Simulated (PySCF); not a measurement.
**Computed structure and properties of [Tl(CN)4]−**

System: [Tl(CN)4]− (singlet); start: template (Td). Method: PySCF 2.14.0, RKS PBE0, Tl def2-SVP with ECP60, C def2-SVP, N def2-SVP; non-relativistic Hamiltonian with scalar-relativistic core potentials where named; density fitting; no spin-orbit coupling.

Input of the relaxation:

```python
mol = gto.M(atom='''
Tl    -0.00000     0.00000    -0.00000
C      1.28890     1.28890     1.28890
N      1.96440     1.96440     1.96440
C     -1.28890    -1.28890     1.28890
N     -1.96440    -1.96440     1.96440
C      1.28890    -1.28890    -1.28890
N      1.96440    -1.96440    -1.96440
C     -1.28890     1.28890    -1.28890
N     -1.96440     1.96440    -1.96440''',
    basis={'Tl': 'def2-SVP', 'C': 'def2-SVP', 'N': 'def2-SVP'},
    ecp={'Tl': 'def2-SVP'},
    charge=-1, spin=0)
mf = dft.RKS(mol, xc='PBE0')
mf.grids.atom_grid = (50, 194)
mf = mf.density_fit()  # fitting sets: Tl def2-universal-JKFIT, C def2-universal-JKFIT, N def2-universal-JKFIT
mf.conv_tol = 1e-08; mf.max_cycle = 55
mf.kernel(dm0)  # dm0: converged density of the start geometry
# quasi-Newton relaxation in Cartesian coordinates to a largest gradient under 0.00045 Eh/bohr, steps kept in the point group
```

Run from Python with OMP_NUM_THREADS=4; the lines above give its settings. Where DIIS fails, smearing, a level shift and second-order steps follow.
It took 34 s on 4 threads of AMD EPYC (Zen 3), on a shared host, from the converged density of the start.

Course of the relaxation:

```tsv
step	energy above end (eV)	largest force component within the symmetry (eV/Å)
0	0.0459	0.555
1	0.0234	0.704
2	0.0003	0.046
3	0.0000	0.001
```

Relaxed geometry (Td):

```xyz
9

Tl    0.0000    0.0000    0.0000
C     1.2677    1.2677    1.2677
N     1.9385    1.9385    1.9385
C    -1.2677   -1.2677    1.2677
N    -1.9385   -1.9385    1.9385
C     1.2677   -1.2677   -1.2677
N     1.9385   -1.9385   -1.9385
C    -1.2677    1.2677   -1.2677
N    -1.9385    1.9385   -1.9385
```

```csv
contact,Å
Tl1–C2 (CN),2.196
Tl1–C4 (CN),2.196
Tl1–C6 (CN),2.196
Tl1–C8 (CN),2.196
```

On the finer grid (75, 302):

```json
{
 "HOMO": "-5.90 eV",
 "LUMO": "2.79 eV",
 "Dipole about the centre of mass": "0.00 D",
 "Set of Mulliken populations of Tl1 outside the core potential": "s 2.91, p 7.57, d 10.09",
 "D3(BJ) dispersion energy (not in the energies)": "-0.240 eV"
}
```

```
atom  Mulliken (e)  Löwdin (e)  spin (e)
 Tl1          0.44        0.10      0.00
  C2         -0.26       -0.16      0.00
  N3         -0.10       -0.12      0.00
  C4         -0.26       -0.16      0.00
  N5         -0.10       -0.12      0.00
  C6         -0.26       -0.16      0.00
  N7         -0.10       -0.12      0.00
  C8         -0.26       -0.16      0.00
  N9         -0.10       -0.12      0.00
```

On the grid (50, 194), as all that follows. Harmonic modes: a minimum; lowest 63 cm⁻¹ (negative: unstable), highest 2326 cm⁻¹, zero-point energy 0.821 eV.

Taking off one CN (charge -1, singlet; the rest: singlet) in vacuum, both parts rigid, costs 4.91 eV; the small basis without counterpoise inflates it.

Rigid scan of CN along the line from its metal, all other atoms held (where the atom bridges, its other bond changes as well):

```csv
distance to C2 (Å),energy (eV)
1.90,0.769
2.00,0.293
2.10,0.063
2.20,0.000
2.30,0.049
2.40,0.171
2.60,0.536
2.90,1.176
3.30,1.952
3.80,2.675
```

One start shape was tried, so this needn't be the lowest isomer.
